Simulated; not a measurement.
All-electron atom: Np63+ in [Ar] 3d10 4s2 (the NIST ground configuration).

All-electron calculation, scalar-relativistic Kohn-Sham, PBEsol, spin-polarised, spherical densities, finite nucleus; Fermi nuclear charge, rms radius 5.7436 fm. Program: a radial shooting solver on a logarithmic mesh with Libxc functionals.

Energy parts (eV):
total: -688193.09
kinetic: 826965.43
electron-nucleus: -1612843.61
Hartree: 106396.35
exchange-correlation: -8711.26

Orbitals (lengths in bohr, moments of r in powers of bohr; <r^-3> diverges for s and p1/2; r(90%) holds 90 % of the orbital's charge):
| orbital | occ. | eigenvalue (eV) | <r^-3> | r(90%) | <r> |
|---|---|---|---|---|---|
| 1s | 2 | -122955.2 | - | 0.0249 | 0.01344 |
| 2s | 2 | -26237.98 | - | 0.0880 | 0.05630 |
| 2p | 6 | -22410.56 | 49980 | 0.0859 | 0.05254 |
| 3s | 2 | -9351.175 | - | 0.209 | 0.1429 |
| 3p | 6 | -8276.961 | 12780 | 0.218 | 0.1463 |
| 3d | 10 | -7402.073 | 1418 | 0.203 | 0.1323 |
| 4s | 2 | -4645.491 | - | 0.397 | 0.2808 |
| 4p | 0 | -4238.122 | 4632 | 0.417 | 0.2925 |
| 5s | 0 | -2775.677 | - | 0.646 | 0.4663 |

The highest occupied level is 4s at -4645.5 eV. The density falls to 0.001 e/bohr^3 at r = 0.69 bohr. Summed over all electrons, <r^2> = 0.6043 bohr^2, which gives a Langevin (diamagnetic) susceptibility term of -0.479 x 10^-6 cm^3/mol.

The calculation behind this took 0.17 s of wall time on one thread of Intel Xeon Platinum 8375C. The host was shared with other jobs, which can slow a run.
